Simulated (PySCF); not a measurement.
FK, triplet, at the geometry of the source list (a higher spin typed on purpose: for a closed-shell molecule this is an excited state); B3LYP/def2-SVP, IEF-PCM(methanol) in PySCF.

The PySCF input:
```python
from pyscf import gto, scf, dft, solvent

mol = gto.Mole()
mol.atom = '''
    K    -0.522700   -0.468500   -0.735200
    F     0.522700    0.468500    0.735200
'''
mol.basis = 'def2-svp'
mol.charge = 0
mol.spin = 2
mol.verbose = 3
mol.build()

mf = dft.UKS(mol)
mf.xc = 'b3lyp'
mf = mf.PCM()
mf.with_solvent.method = 'IEF-PCM'
mf.with_solvent.eps = 32.613
mf.kernel()
```

**Question.** Predict the main parts of the log of this PySCF run.

**Answer.** 
```
WARN: PCM is an experimental feature. It is still in testing.
Features and APIs may be changed in the future.

converged SCF energy = -699.46054859647  <S^2> = 2.0013589  2S+1 = 3.0009058
```
